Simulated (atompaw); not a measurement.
# Logarithmic derivatives: neodymium, PAW (atompaw)

```
Element                 : Nd (Z = 60)
Generator               : atompaw 4.2.0.5
Type                    : PAW
Functional              : PBE
Relativity              : scalar-relativistic
Frozen core             : [Kr] 4d10 4f3
Valence charge          : 11
Reference configuration : 5s2 5p6 5d1.5 6s1.5 6p0
Partial waves           : 5s (bound): rc 1.90 bohr; 6s (bound): rc 2.10 bohr; 5p (bound): rc 2.35 bohr; 6p (bound, empty): rc 2.90 bohr; 5d (bound): rc 2.90 bohr; 5d channel at 0.35 Ry: rc 2.90 bohr
Local potential         : bessel scheme, radius 2.05 bohr
Core correction         : smooth core density matched at 2.10 bohr
Augmentation charge     : besselshape compensation charge, radius 2.70 bohr; PAW radius 2.90 bohr; waves and projectors: custom polynom gramschmidtortho
```

The phase is arctan(r·u′/u) with u = r·R(r), unwrapped; energies in Ry, scanned from -5 to 5 Ry. A pole is an energy at which the radial function vanishes at the test radius. The pseudo phase is shifted by a multiple of π to meet the all-electron one at the reference energy, and phase errors are pseudo minus all-electron; the curves can meet again beyond the range given. Levels narrower than the energy grid can be missing from the lists of poles.

```json
{"channel": "s", "radius (bohr)": "2.91", "reference energy (Ry)": "-0.26", "poles, all-electron": "-3.06, 2.97", "poles, pseudo": "-3.06, 2.95", "unbroken range about the reference energy with phases within 0.05 rad": "the whole range", "phase error 1 Ry above the reference energy (rad)": "-0.001"}
{"channel": "p", "radius (bohr)": "2.91", "reference energy (Ry)": "-0.09", "poles, all-electron": "-1.53, 4.28", "poles, pseudo": "-1.53, 4.66", "unbroken range about the reference energy with phases within 0.05 rad": "the whole range", "phase error 1 Ry above the reference energy (rad)": "+0.009"}
{"channel": "d", "radius (bohr)": "2.91", "reference energy (Ry)": "-0.18", "poles, all-electron": "0.69", "poles, pseudo": "0.69", "unbroken range about the reference energy with phases within 0.05 rad": "below 2.9", "phase error 1 Ry above the reference energy (rad)": "+0.000"}
```

Phases in the s channel:

```
E (Ry)  all-electron  pseudo
 -5.00         1.392   1.392
 -4.52         1.375   1.375
 -4.04         1.349   1.349
 -3.56         1.276   1.276
 -3.08        -1.552  -1.552
 -2.60        -1.749  -1.749
 -2.12        -1.802  -1.802
 -1.64        -1.854  -1.854
 -1.16        -1.927  -1.927
 -0.68        -2.055  -2.055
 -0.20        -2.353  -2.353
  0.28        -3.210  -3.211
  0.76        -4.110  -4.111
  1.24        -4.427  -4.428
  1.72        -4.562  -4.562
  2.20        -4.637  -4.638
  2.68        -4.688  -4.689
  3.16        -4.727  -4.729
  3.64        -4.762  -4.764
  4.12        -4.796  -4.801
  4.60        -4.834  -4.843
```

Timing: the atompaw run behind this needed 15 s of wall time on one thread (processor not recorded).
